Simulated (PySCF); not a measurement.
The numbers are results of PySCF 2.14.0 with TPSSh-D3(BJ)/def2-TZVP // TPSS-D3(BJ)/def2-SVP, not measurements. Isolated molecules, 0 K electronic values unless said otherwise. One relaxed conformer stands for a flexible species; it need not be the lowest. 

Reference species: [Zn(NH2)(Cl)] (neutral, multiplicity 1).

charge on the central atom (meta-Löwdin): 1.17 e
charge on the central atom (Mulliken): 0.51 e
coordination number: 2
mean distance from the central atom to its bonded neighbours: 1.971 Å

Changed species: [Zn(NH2)(SH)] (Y = SH; the reference has Y = Cl).

Question: Give the shifts of the charge on the central atom (meta-Löwdin), charge on the central atom (Mulliken), coordination number and mean distance from the central atom to its bonded neighbours.

Answer: the charge on the central atom (meta-Löwdin) falls by 0.06 e, to 1.11 e; the charge on the central atom (Mulliken) drops by 0.09 e, to 0.42 e; the coordination number hardly moves; the mean distance from the central atom to its bonded neighbours rises by 0.034 Å, to 2.005 Å.
